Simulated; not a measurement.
A made-up structure of CH$_{5}$BOSi, closed shell:

C1  (-0.133, 0.501, -1.014)
B2  (-0.492, -0.477, -0.060)
Si3  (0.423, -0.251, 1.363)
O4  (-0.092, 0.834, 2.373)
H5  (0.679, -0.093, -1.626)
H6  (0.347, 1.544, -0.776)
H7  (-1.012, 0.614, -1.484)
H8  (-1.339, -1.448, -0.163)
H9  (1.618, -1.224, 1.387)
(Å)

It is relaxed with PBE-D4/def2-SVP and then PBE0-D4/def2-TZVP. Atoms count as bonded within 1.22 times the sum of their covalent radii (H–H: 0.88 Å). The end point is not checked to be a true minimum.

(1) Does its bonding change? (Judge from chemistry; the calculation decides.)

## Answers

(1) Computed: No: no bond forms or breaks.

Where it ends: The first stage lowers the energy by 2.26 eV in 14 steps. It ends as CH₅BOSi ([CH3][BH][SiH][O]):
C1  (-0.221, 0.535, -1.257)
B2  (-0.459, -0.438, -0.077)
Si3  (0.520, -0.324, 1.681)
O4  (0.088, 0.643, 2.778)
H5  (0.507, -0.003, -1.893)
H6  (0.236, 1.493, -1.009)
H7  (-1.099, 0.685, -1.889)
H8  (-1.250, -1.332, -0.198)
H9  (1.678, -1.259, 1.865)
(Å)

Labels in which every atom is bracketed show which atoms are joined, not bond orders.

For scale, one of the runs: PBE0-D4/def2-TZVP relaxation, 160 basis functions, launched by `dft run in.yaml --threads 2 --pin off --events-out ev --progress --plain --max-ram 4352MiB`. Hardware: 2 CPU threads of an Arm Neoverse V2, shared host. Wall time about 47 s.
